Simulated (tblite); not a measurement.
Species: C7H10ClN3.
Atom-mapped SMILES: `[CH3:1][C:2]([CH3:3])([CH3:4])[c:5]1[cH:6][n:7][n:8][n:9][c:10]1[Cl:11]` (hydrogens: H12, H13, H14 on C1; H15, H16, H17 on C3; H18, H19, H20 on C4; H21 on C6)

Computed with GFN2-xTB (tblite): harmonic, unscaled wavenumbers at the GFN2-xTB geometry, gas phase. Errors from tens to a few hundred cm⁻¹ against measured bands are possible.

Harmonic wavenumbers (cm⁻¹): 56.8, 69.1, 147.4, 187.4, 199.1, 210.3, 260.7, 271.0, 301.6, 325.1, 362.1, 377.8, 405.6, 439.1, 489.5, 567.7, 588.0, 693.4, 760.3, 789.2, 881.1, 894.0, 960.6, 963.2, 967.4, 1035.4, 1035.8, 1072.4, 1097.2, 1149.3, 1188.8, 1219.5, 1225.1, 1267.8, 1302.4, 1367.9, 1403.7, 1404.9, 1428.0, 1445.0, 1484.1, 1486.0, 1487.6, 1497.1, 1499.8, 1513.2, 1515.3, 3026.6, 3029.0, 3030.6, 3033.7, 3042.3, 3043.2, 3048.6, 3074.7, 3078.5, 3097.6.

A = 1269, B = 958.4, C = 621.1 MHz; mass 171.056 u (most abundant isotopes); point group Cs, symmetry number 1.

**Question.** What is the zero-point energy?

**Answer.** Half the sum of the wavenumbers: 35899 cm⁻¹ = 429.45 kJ/mol.

**Question.** Entropy at 273.15 K, 1 bar (ideal gas, RRHO, classical rotation)?

**Answer.** Translation 171.16, rotation 126.24, vibration 119.35: S = 416.8 J/(mol K).

**Question.** And Cp and H(273.15 K) − H(0)?

**Answer.** Cp = 169.71 J/(mol K), of which vibrations give 136.46 (their classical limit is 57 R = 473.9); H(273.15 K) − H(0) = 27.40 kJ/mol without the zero-point energy, 18.31 from vibrations.

**Question.** Which modes carry the vibrational entropy at 273.15 K?

**Answer.** 56.8 cm⁻¹: 18.38; 69.1 cm⁻¹: 16.76; 147.4 cm⁻¹: 10.62; 187.4 cm⁻¹: 8.75; 199.1 cm⁻¹: 8.29; 210.3 cm⁻¹: 7.88 J/(mol K); the other 51 give 48.67 together.

**Question.** How do the functions run with temperature in this model?

**Answer.** 
```
T (K)  S (J/(mol K))  Cp (J/(mol K))  H − H(0) (kJ/mol)  G − H(0) (kJ/mol)  ln q(vib)
  100          295.9            81.6               5.33             -24.26       1.43
  200          369.6           134.8              16.26             -57.66       4.15
  300          433.3           182.5              32.13             -97.85       7.09
  500          547.5           268.4              77.59            -196.16      13.00
  800          693.5           351.6             171.77            -383.05      21.52
 1000          776.0           386.8             245.81            -530.18      26.81
```

q(vib) and H(0) count from the zero-point level.

**Question.** What must be added to the electronic energy to get the Gibbs energy at 273.15 K and 1 bar?

**Answer.** ZPE + [H(273.15 K) − H(0)] − T·S = 429.45 + 27.40 − 113.84 = 343.01 kJ/mol.

Hindered rotation and anharmonicity are outside this model.

The values belong to the conformer `[CH3:1][C:2]([CH3:3])([CH3:4])[c:5]1[cH:6][n:7][n:8][n:9][c:10]1[Cl:11]`: C1–C2–C5–C6 -119°.

The GFN2-xTB harmonic vibrations run behind this (21 atoms in its input) took 0.87 s of wall time on one thread of Arm Neoverse V2. The host was shared with other jobs.
